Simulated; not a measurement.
All-electron atom: Cm XI in [Hg] 5f5 6p1 (not the ground configuration). Calculated with a radial shooting solver on a logarithmic mesh with Libxc functionals: non-relativistic Kohn-Sham, PBE, spin-polarised, spherical densities, point nucleus; open shells are filled with parallel spins first (spin-orbit coupling, left out, can overturn this in heavy ions); relativity is left out, which matters for an element this heavy.

X-ray form factor f0, the Fourier transform of the density (f0(0) = 86):

sin(theta)/lambda (1/angstrom)  f0 (electrons)
0.05                                    85.478
0.1                                     83.964
0.15                                    81.595
0.2                                     78.573
0.25                                    75.122
0.3                                     71.454
0.4                                     64.131
0.5                                     57.469
0.6                                     51.736
0.8                                     42.833
1                                       36.414
1.25                                    30.281
1.5                                     25.194
2                                       17.772

Run time: the run behind this took 0.18 s on one thread (processor not recorded).
